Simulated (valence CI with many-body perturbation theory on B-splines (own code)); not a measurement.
# E1 transitions of Mc108+

Calculated by valence CI with perturbative core correlation (CI+MBPT): five valence electrons over a frozen Dirac-Fock core [He], a basis of 11 s, 11 p, 10 d, 8 f, 5 g, 2 h functions for each j, with the one-electron correlation potential Σ1 (screened to all orders), the two-electron term Σ2, the three-electron term Σ3, Breit, model QED; selected single and double excitations, second order for the rest, scaled by the run's own slope (own B-spline code, finite nucleus).

The last digits are not significant, and no measured levels were compared; by estimate large intervals hold to a few tenths of a per cent, small ones and those within an open d or f shell to about a per cent. Among the levels kept, up to 5200 cm⁻¹ of a level comes from second order outside the variational space, and about a tenth of that is noise between levels of different J, which matters for small intervals. The start configuration was taken from a lighter ion of the sequence.

Lines 1 to 50 of 600 in falling wavelength, among levels below 39547 eV, chosen from the strongest by gf and those to the six lowest levels. Wavelengths and rates use the calculated energies. Electric multipoles are in the length gauge, E1 and E2 with the static RPA response of the core. Weak lines are less certain than strong ones. Lines between different terms over intervals too small for the method are left out, as are lines whose strength nearly cancels. The highest levels of a list are the least certain.

Levels are named by their leading jj configuration (3d3/2^4 stands for four electrons in 3d with j = 3/2), which in mixed levels can hold well under half, so a name can repeat and another be missing. Letters in brackets count levels of one name in rising energy.

| λ vac (nm) | Upper | Lower | A (s⁻¹) | S (a.u.) |
| --- | --- | --- | --- | --- |
| 112.2 | (2s^2 2p1/2^2 7p1/2) J=1/2 | (2s^2 2p1/2^2 7s) J=1/2 | 1.65e+08 | 2.30e-01 |
| 85.35 | (2s^2 2p1/2^2 6d3/2) J=3/2 | (2s^2 2p1/2^2 6p3/2) J=3/2 | 4.27e+07 | 5.24e-02 |
| 77.02 | (2s^2 2p1/2^2 6h11/2) J=11/2 | (2s^2 2p1/2^2 6g9/2) J=9/2 | 1.49e+08 | 4.04e-01 |
| 68.58 | (2s^2 2p1/2^2 6p1/2) J=1/2 | (2s^2 2p1/2^2 6s) J=1/2 | 3.72e+08 | 1.18e-01 |
| 62.98 | (2s^2 2p1/2^2 6g7/2) J=7/2 | (2s 2p1/2^2 2p3/2 3d5/2) J=5/2 [b] | 2.29e+07 | 2.26e-02 |
| 58.01 | (2s^2 2p1/2^2 6g9/2) J=9/2 | (2s^2 2p1/2^2 6f7/2) J=7/2 | 5.72e+08 | 5.51e-01 |
| 50.44 | (2s^2 2p1/2^2 6h9/2) J=9/2 | (2s^2 2p1/2^2 6g7/2) J=7/2 | 5.19e+08 | 3.29e-01 |
| 49.30 | (2s^2 2p1/2^2 5d3/2) J=3/2 | (2s^2 2p1/2^2 5p3/2) J=3/2 | 9.94e+07 | 2.35e-02 |
| 38.29 | (2s^2 2p1/2^2 5p1/2) J=1/2 | (2s^2 2p1/2^2 5s) J=1/2 | 9.64e+08 | 5.34e-02 |
| 28.60 | (2s^2 2p1/2^2 5g9/2) J=9/2 | (2s^2 2p1/2^2 5f7/2) J=7/2 | 1.61e+09 | 1.86e-01 |
| 28.18 | (2s^2 2p1/2^2 6g7/2) J=7/2 | (2s^2 2p1/2^2 6f5/2) J=5/2 | 4.92e+09 | 4.35e-01 |
| 23.76 | (2s^2 2p1/2^2 6f7/2) J=7/2 | (2s^2 2p1/2^2 6d5/2) J=5/2 | 1.08e+10 | 5.71e-01 |
| 21.07 | (2s^2 2p1/2^2 4d3/2) J=3/2 | (2s^2 2p1/2^2 4p3/2) J=3/2 | 4.52e+08 | 8.35e-03 |
| 18.61 | (2s^2 2p1/2^2 4p1/2) J=1/2 | (2s^2 2p1/2^2 4s) J=1/2 | 3.08e+09 | 1.96e-02 |
| 16.75 | (2s^2 2p1/2^2 6g9/2) J=9/2 | (2s 2p1/2^2 2p3/2 3d5/2) J=7/2 [b] | 1.94e+09 | 4.50e-02 |
| 16.74 | (2s^2 2p1/2^2 5g7/2) J=7/2 | (2s^2 2p1/2^2 5f5/2) J=5/2 | 7.72e+09 | 1.43e-01 |
| 14.83 | (2s^2 2p1/2^2 5f7/2) J=7/2 | (2s^2 2p1/2^2 5d5/2) J=5/2 | 1.96e+10 | 2.52e-01 |
| 12.36 | (2s^2 2p1/2^2 6f5/2) J=5/2 | (2s^2 2p1/2^2 6d3/2) J=3/2 | 7.24e+10 | 4.05e-01 |
| 11.28 | (2s^2 2p1/2^2 6d5/2) J=5/2 | (2s^2 2p1/2^2 6p3/2) J=3/2 | 1.16e+11 | 4.94e-01 |
| 10.26 | (2s 2p1/2^2 2p3/2 3p1/2) J=5/2 | (2s 2p1/2^2 2p3/2 3s) J=3/2 [a] | 2.16e+09 | 6.91e-03 |
| 9.947 | (2s 2p1/2^2 2p3/2 3d5/2) J=5/2 [b] | (2s^2 2p1/2^2 6d3/2) J=3/2 | 7.42e+09 | 2.16e-02 |
| 9.430 | (2s 2p1/2^2 2p3/2 3p1/2) J=3/2 [a] | (2s 2p1/2^2 2p3/2 3s) J=3/2 [a] | 1.01e+09 | 1.67e-03 |
| 8.710 | (2s 2p1/2^2 2p3/2 3p1/2) J=1/2 | (2s 2p1/2^2 2p3/2 3s) J=3/2 [b] | 6.04e+09 | 3.94e-03 |
| 8.661 | (2s 2p1/2^2 2p3/2 3p1/2) J=3/2 [b] | (2s 2p1/2^2 2p3/2 3s) J=3/2 [b] | 3.83e+09 | 4.92e-03 |
| 8.583 | (2s^2 2p1/2 2p3/2 3p1/2) J=5/2 | (2s^2 2p1/2 2p3/2 3s) J=3/2 [b] | 3.99e+09 | 7.47e-03 |
| 8.368 | (2s^2 2p1/2^2 3d3/2) J=3/2 | (2s^2 2p1/2^2 3p3/2) J=3/2 | 1.62e+09 | 1.87e-03 |
| 8.332 | (2s^2 2p1/2 2p3/2 3p1/2) J=3/2 [a] | (2s^2 2p1/2 2p3/2 3s) J=1/2 | 2.49e+09 | 2.85e-03 |
| 7.726 | (2s^2 2p1/2 2p3/2 3p1/2) J=3/2 [a] | (2s^2 2p1/2 2p3/2 3s) J=5/2 | 2.88e+09 | 2.62e-03 |
| 7.702 | (2s^2 2p1/2^2 4f7/2) J=7/2 | (2s^2 2p1/2^2 4d5/2) J=5/2 | 3.91e+10 | 7.06e-02 |
| 7.631 | (2s^2 2p1/2 2p3/2 3p1/2) J=5/2 | (2s^2 2p1/2 2p3/2 3s) J=5/2 | 5.16e+09 | 6.79e-03 |
| 7.452 | (2s^2 2p1/2 2p3/2 3p1/2) J=1/2 | (2s^2 2p1/2 2p3/2 3s) J=3/2 [a] | 1.01e+10 | 4.14e-03 |
| 7.409 | (2s^2 2p1/2 2p3/2 3p1/2) J=3/2 [a] | (2s^2 2p1/2 2p3/2 3s) J=3/2 [a] | 5.04e+09 | 4.05e-03 |
| 7.379 | (2s 2p1/2^2 2p3/2 3d3/2) J=5/2 [b] | (2s 2p1/2^2 2p3/2 3p3/2) J=5/2 [b] | 2.06e+09 | 2.45e-03 |
| 7.097 | (2s 2p1/2^2 2p3/2 3p1/2) J=3/2 [b] | (2s 2p1/2^2 2p3/2 3s) J=1/2 | 6.48e+09 | 4.57e-03 |
| 7.070 | (2s^2 2p1/2^2 5f5/2) J=5/2 | (2s^2 2p1/2^2 5d3/2) J=3/2 | 1.67e+11 | 1.75e-01 |
| 6.875 | (2s^2 2p1/2^2 3p1/2) J=1/2 | (2s^2 2p1/2^2 3s) J=1/2 | 1.57e+10 | 5.04e-03 |
| 6.725 | (2s^2 2p1/2 2p3/2 3d3/2) J=7/2 | (2s^2 2p1/2 2p3/2 3p3/2) J=7/2 | 2.51e+09 | 3.02e-03 |
| 6.642 | (2s 2p1/2^2 2p3/2 3d3/2) J=7/2 | (2s 2p1/2^2 2p3/2 3p3/2) J=7/2 | 2.77e+09 | 3.20e-03 |
| 6.572 | (2s 2p1/2^2 2p3/2 3p1/2) J=5/2 | (2s 2p1/2^2 2p3/2 3s) J=5/2 | 8.82e+09 | 7.41e-03 |
| 6.530 | (2s^2 2p1/2^2 5d5/2) J=5/2 | (2s^2 2p1/2^2 5p3/2) J=3/2 | 2.72e+11 | 2.24e-01 |
| 6.222 | (2s 2p1/2^2 2p3/2 3p1/2) J=3/2 [a] | (2s 2p1/2^2 2p3/2 3s) J=5/2 | 1.73e+10 | 8.22e-03 |
| 5.993 | (2s^2 2p1/2 2p3/2 3d3/2) J=5/2 [b] | (2s^2 2p1/2 2p3/2 3p3/2) J=5/2 [a] | 2.63e+09 | 1.68e-03 |
| 4.460 | (2s^2 2p1/2 2p3/2 3p1/2) J=3/2 [b] | (2s^2 2p1/2 2p3/2 3s) J=3/2 [b] | 1.26e+10 | 2.22e-03 |
| 4.361 | (2s^2 2p1/2 2p3/2 3p1/2) J=3/2 [b] | (2s^2 2p1/2 2p3/2 3s) J=1/2 | 1.07e+10 | 1.74e-03 |
| 4.189 | (2s^2 2p1/2 2p3/2 3p1/2) J=3/2 [b] | (2s^2 2p1/2 2p3/2 3s) J=5/2 | 3.96e+10 | 5.75e-03 |
| 4.094 | (2s^2 2p1/2 2p3/2 3p1/2) J=3/2 [b] | (2s^2 2p1/2 2p3/2 3s) J=3/2 [a] | 1.08e+10 | 1.46e-03 |
| 3.689 | (2s^2 2p1/2^2 4f5/2) J=5/2 | (2s^2 2p1/2^2 4d3/2) J=3/2 | 3.28e+11 | 4.88e-02 |
| 3.306 | (2s^2 2p1/2^2 4d5/2) J=5/2 | (2s^2 2p1/2^2 4p3/2) J=3/2 | 7.60e+11 | 8.13e-02 |
| 3.071 | (2s 2p1/2^2 2p3/2 3p1/2) J=5/2 | (2s^2 2p1/2 2p3/2 3p1/2) J=3/2 [b] | 1.28e+10 | 1.10e-03 |
| 2.701 | (2s^2 2p1/2^2 6d3/2) J=3/2 | (2s^2 2p1/2^2 6p1/2) J=1/2 | 6.08e+12 | 2.36e-01 |

Cost: the run behind this took 1.7 min (wall time) on one thread of Intel Xeon Platinum 8488C (Sapphire Rapids). The host was shared with other jobs.
